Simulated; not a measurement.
Reactions of CH3BF2 (`BC(F)F`).

Isolated molecules relaxed with PBE0-D4/def2-TZVP; ΔE leaves out vibrations. CCSD(T)/CBS is the MP2 limit (def2-TZVPP, def2-QZVPP) plus CCSD(T) − MP2 in def2-TZVPP, frozen cores. This one scheme is used for every species, atoms too. Functionals use def2-TZVPP. Open shells (•) are unrestricted, without spin–orbit coupling. Spin–orbit coupling would lower the free atoms: a little for B, C, F. Each species was taken in one conformer, which may not be the lowest.

```csv
reaction,ωB97M-V (kcal/mol),B2PLYP (kcal/mol),CCSD/CBS(def2) (kcal/mol),CCSD(T)/CBS(def2) (kcal/mol)
`BC(F)F` + `SBS` → `BSBS` + `FCF`,-22.8,-24.0,-23.7,-24.5
`BC(F)F` + `CC(C)N` → `BNC(C)C` + `FCF`,-42.4,-43.3,-42.1,-42.8
`BC(F)F` + `N[SiH3]` → `FC(F)N[SiH3]` + BH₃,0.3,0.8,0.9,0.6
`BC(F)F` → `[BH2]`• + `F[CH]F`•,103.7,98.2,100.7,102.3
`BC(F)F` + `FC([SiH3])Cl` → `B[SiH2]C(F)Cl` + `FCF`,1.2,0.5,-0.3,-0.5
`BC(F)F` + `N=C(N)F` → `BNC(=N)F` + `FCF`,-34.3,-35.3,-34.9,-35.5
`BC(F)F` + H–F → `FC(F)F` + BH₃,0.2,0.2,2.3,2.5
`BC(F)F` + `C1N[SiH2]1` → `BN1C[SiH2]1` + `FCF`,-39.4,-40.7,-39.5,-39.8
`BC(F)F` + `C[SiH3]` → `BC(F)C[SiH3]` + H–F,-6.1,-4.9,-8.0,-9.1
`BC(F)F` → B• + C• + 2 F• + 3 H•,605.0,597.6,590.9,599.6
```

Largest T1 diagnostic: 0.015, for `BSBS`.

Wall-clock times of runs on species here (2 to 15 atoms): PBE0-D4/def2-TZVPP single point (21 runs), 0.15 to 6.5 s each; PBE0-D4/def2-TZVP vibrational analysis (19 runs), 1.2 s to 5.4 min each. They ran on 2 to 4 threads of various AMD EPYC, Arm Neoverse and Intel Xeon processors (where recorded). Some hosts were shared, and the program was a development build.
